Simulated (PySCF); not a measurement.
**How methods differ on the fine-structure interval of Rn⁺**

Rn⁺ [Xe] 4f14 5d10 6s2 6p5 [6p1/2^2 6p3/2^3, M_J = 3/2] → Rn⁺ [Xe] 4f14 5d10 6s2 6p5 [6p1/2^1 6p3/2^4, M_J = 1/2], as a difference of total energies. Computed with PySCF 2.14 in x2c-TZVPPall-2c, with the two-component X2C-1e Hamiltonian. Correlated levels: [Kr] 4d10 4f14 frozen; the 24 highest virtual spinors dropped. "Screened" scales the spin-orbit matrix elements by Boettger's factors to mimic the two-electron term; Breit and QED terms are absent.

```json
{"method": "GHF (screened spin-orbit)", "fine-structure interval (cm⁻¹)": "30948"}
{"method": "GMP2 (screened spin-orbit)", "fine-structure interval (cm⁻¹)": "30573"}
{"method": "GHF (bare spin-orbit)", "fine-structure interval (cm⁻¹)": "31775"}
```
